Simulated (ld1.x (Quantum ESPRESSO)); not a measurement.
**How hard is this Ru (Z = 44) TM potential?**

```json
{"Element": "ruthenium", "Generator": "ld1.x (Quantum ESPRESSO) 7.5", "Type": "norm-conserving Troullier–Martins (Kleinman–Bylander form)", "Functional": "PBE", "Relativity": "scalar-relativistic", "Frozen core": "[Ar] 3d10", "Valence charge": "16", "Reference configuration": "4s2 4p6 4d7 5s1 5p0", "Partial waves": "4s (bound): rc 1.00 bohr; 4p (bound): rc 1.85 bohr; 4d (bound): rc 2.10 bohr", "Local potential": "the d channel", "Core correction": "a·sin(br)/r model core inside 0.80 bohr"}
```

Occupied shells without a wave of their own: 5s. They enter only through the test configuration that unscreens the potential, and ld1.x also counts them in the model core charge.

The pseudo-atom Hamiltonian at the reference potential is diagonalised in spherical Bessel functions j_l(qr) that vanish at 20 bohr, with q² up to the cutoff. All-electron valence levels (Ry): 4s -5.6131, 5s -0.3116, 4p -3.4115, 5p -0.0671, 4d -0.3824.

Q: How do the lowest levels (Ry) of each channel move with the cutoff, and are there ghosts?

A:

```json
{"cutoff (Ry)": "8", "s #1": "-4.6252", "s #2": "-0.2381", "p #1": "-2.3278", "p #2": "-0.0309", "p #3": "0.0674", "d #1": "0.0425", "f #1": "0.1082", "f #2": "0.2307", "Σ f·Δε (mRy)": "11522.3"}
{"cutoff (Ry)": "21", "s #1": "-5.0455", "s #2": "-0.2587", "p #1": "-3.3754", "p #2": "-0.0636", "p #3": "0.0540", "d #1": "-0.2599", "f #1": "0.1082", "f #2": "0.2307", "Σ f·Δε (mRy)": "2258.5"}
{"cutoff (Ry)": "45", "s #1": "-5.5615", "s #2": "-0.3021", "p #1": "-3.4111", "p #2": "-0.0672", "p #3": "0.0529", "d #1": "-0.3819", "f #1": "0.1082", "f #2": "0.2307", "Σ f·Δε (mRy)": "114.7"}
{"cutoff (Ry)": "80", "s #1": "-5.5847", "s #2": "-0.3053", "p #1": "-3.4115", "p #2": "-0.0672", "p #3": "0.0529", "d #1": "-0.3823", "f #1": "0.1082", "f #2": "0.2307", "Σ f·Δε (mRy)": "60.5"}
{"cutoff (Ry)": "140", "s #1": "-5.6118", "s #2": "-0.3084", "p #1": "-3.4115", "p #2": "-0.0672", "p #3": "0.0529", "d #1": "-0.3823", "f #1": "0.1082", "f #2": "0.2307", "Σ f·Δε (mRy)": "3.0"}
{"cutoff (Ry)": "260", "s #1": "-5.6132", "s #2": "-0.3085", "p #1": "-3.4115", "p #2": "-0.0672", "p #3": "0.0529", "d #1": "-0.3823", "f #1": "0.1082", "f #2": "0.2307", "Σ f·Δε (mRy)": "0.1"}
{"cutoff (Ry)": "400", "s #1": "-5.6132", "s #2": "-0.3086", "p #1": "-3.4115", "p #2": "-0.0672", "p #3": "0.0529", "d #1": "-0.3823", "f #1": "0.1082", "f #2": "0.2307", "Σ f·Δε (mRy)": "0.0"}
```

Result: no extra level below or beside the all-electron valence levels (s, p, d, f tested); 10 mRy is reached at 120 Ry and 1 mRy at 200 Ry.

ld1.x takes every shell without a wave as core, so the model core holds the 5s electrons as well and exchange and correlation see them twice. This cancels in the reference configuration, but the file is broken for other ones, and its errors say nothing about a proper core correction.

The calculation behind this needed 2.7 s on one thread (processor not recorded).
